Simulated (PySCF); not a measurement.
A PySCF script (with the pyscf-properties extension) for the NMR shieldings of `[SiH2]1[C@H](CF)C[C@@H](F)OCC1`, C6H12F2OSi, on a GFN2-xTB geometry:

```python
import basis_set_exchange as bse
import numpy as np
from pyscf import gto, dft
from pyscf.prop import nmr

atoms = """
F     3.543779    0.186478   -0.448642
C     2.567532   -0.636600    0.072866
C     1.184886   -0.143227   -0.300746
C     0.959988    1.256487    0.273247
C    -0.491152    1.682650    0.088198
F    -0.817892    1.639196   -1.243688
O    -1.307058    0.845738    0.845872
C    -2.378122    0.170491    0.190992
C    -1.822510   -1.029864   -0.562765
Si   -0.138795   -1.413492    0.247777
H     2.716363   -0.641076    1.156596
H     2.760673   -1.634324   -0.329509
H     1.155861   -0.062628   -1.392632
H     1.158955    1.262340    1.346084
H     1.618088    1.981608   -0.209201
H    -0.653701    2.731591    0.397035
H    -2.940036    0.860286   -0.445992
H    -3.018553   -0.152685    1.013459
H    -2.504346   -1.873787   -0.501437
H    -1.695856   -0.795136   -1.619186
H    -0.212914   -1.501090    1.706593
H     0.304399   -2.713571   -0.285771
"""
names = dict.fromkeys(["F", "C", "O", "Si", "H"], "pcSseg-1")
basis = {el: gto.basis.parse(bse.get_basis(n, elements=[el], fmt="nwchem")) for el, n in names.items()}
mol = gto.M(atom=atoms, basis=basis, charge=0, verbose=0)
mf = dft.RKS(mol, xc="PBE0")
mf.grids.level = 2
mf.grids.alignment = dft.numint.BLKSIZE   # the property module wants whole blocks of grid points
mf.conv_tol = 1e-9
mf.kernel()

calc = nmr.RKS(mf)   # GIAO
C = mf.mo_coeff
Co = C[:, mf.mo_occ > 0]
resp = mf.gen_response(singlet=True, hermi=2)
def vind(x):   # induced exchange potential for any number of trial vectors
    d = np.einsum("pi,xij,qj->xpq", C, 2 * x.reshape(-1, C.shape[1], Co.shape[1]), Co, optimize=True)
    return np.einsum("xpq,pi,qj->xij", resp(d - d.transpose(0, 2, 1)), C, Co, optimize=True).ravel()
mo1, _ = nmr.rhf.solve_mo1(calc, with_cphf=vind)
sigma = calc.kernel(mo1)
for i, s in enumerate(sigma):   # ppm
    print("%2d %-2s %9.2f" % (i, mol.atom_pure_symbol(i), np.trace(s) / 3))
```

Problem. Give the expected output.

Solution. 
```
 0 F     407.61
 1 C      97.58
 2 C     162.07
 3 C     145.38
 4 C      72.11
 5 F     343.32
 6 O     224.82
 7 C     123.97
 8 C     164.75
 9 Si    397.11
10 H      27.20
11 H      26.65
12 H      29.98
13 H      30.39
14 H      28.96
15 H      25.50
16 H      27.35
17 H      27.81
18 H      30.39
19 H      29.96
20 H      27.58
21 H      27.80
```

These numbers come from an equivalent density-fitted implementation of the same equations, which agrees with the script to about 0.01 ppm for H and up to a few tenths of a ppm for heavy atoms, so last digits may differ.

Problem. Turn these shieldings into chemical shifts. Scale: 19F (σ = 170.95 ppm) vs CFCl3; 13C (σ = 186.93 ppm) and 29Si (σ = 349.16 ppm) and 1H (σ = 31.72 ppm) against TMS; H2O for 17O (σ = 336.08 ppm) (reference shieldings calculated alike).

Solution. Averaging equivalent atoms: F 5: -172.4; F 0: -236.7; C 4: 114.8; C 1: 89.3; C 7: 63.0; C 3: 41.5; C 2: 24.9; C 8: 22.2; O 6: 111.3; Si 9: -48.0; H 15: 6.22; H 11: 5.06; H 10: 4.51; H 16: 4.37; H 20: 4.14; H 21: 3.92; H 17: 3.90; H 14: 2.76; H 19: 1.75; H 12: 1.74; H 18: 1.33; H 13: 1.32 ppm. Unscaled 19F shifts against computed CFCl3 carry errors that often reach 10 to 50 ppm. Experimental scales use liquid or dissolved standards, which lie at an offset from isolated H2O (liquid H2O: subtract about 36 ppm).

Size and cost of the density-fitted run: 237 basis functions, 2.6 min wall time on 1 thread of an Intel Xeon, shared host; peak memory 1.1 GiB.
